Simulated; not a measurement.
Bk LXVII, 31 electrons, occupied as [Ar] 3d10 4s2 4p1.

All-electron calculation, non-relativistic Kohn-Sham, TPSS, spin-polarised, spherical densities, point nucleus; open shells are filled with parallel spins first (spin-orbit coupling, left out, can overturn this in heavy ions); meta-GGA in the generalised Kohn-Sham scheme; relativity is left out, which matters for an element this heavy. Program: a radial shooting solver on a logarithmic mesh with Libxc functionals.

Energy parts (eV):
| part | energy |
|---|---|
| total | -687470.97 |
| kinetic | 687423.33 |
| electron-nucleus | -1472716.13 |
| Hartree | 106210.07 |
| exchange-correlation | -8388.24 |

Orbitals (lengths in bohr, moments of r in powers of bohr):
orbital,occ.,eigenvalue (eV),<r>
1s up,1,-116375.4,0.01558
1s down,1,-116373.9,0.01558
2s up,1,-23775.59,0.06492
2s down,1,-23775.04,0.06492
2p up,3,-23186.56,0.05471
2p down,3,-23185.39,0.05471
3s up,1,-8910.635,0.1575
3s down,1,-8909.292,0.1574
3p up,3,-8633.595,0.1488
3p down,3,-8631.966,0.1488
3d up,5,-8132.314,0.1284
3d down,5,-8130.796,0.1284
4s up,1,-4590.309,0.2988
4s down,1,-4579.789,0.2989
4p up,1,-4463.925,0.2930
4p down,0,-4453.736,0.2930

The highest occupied level is 4p up at -4463.9 eV. The electron density at the nucleus is 6.617e+05 e/bohr^3. The density falls to 0.001 e/bohr^3 at r = 0.73 bohr. For comparison, the ionisation energy in NIST's Atomic Spectra Database is 5040 eV (theoretical). In exact Kohn-Sham theory the highest level is minus the ionisation energy, but local and semilocal functionals leave it too shallow, through self-interaction and a potential that decays too fast; potentials with the right tail come closer. Virial ratio -V/T = 2.00007.

The run behind this took 0.14 s on one thread (processor not recorded).
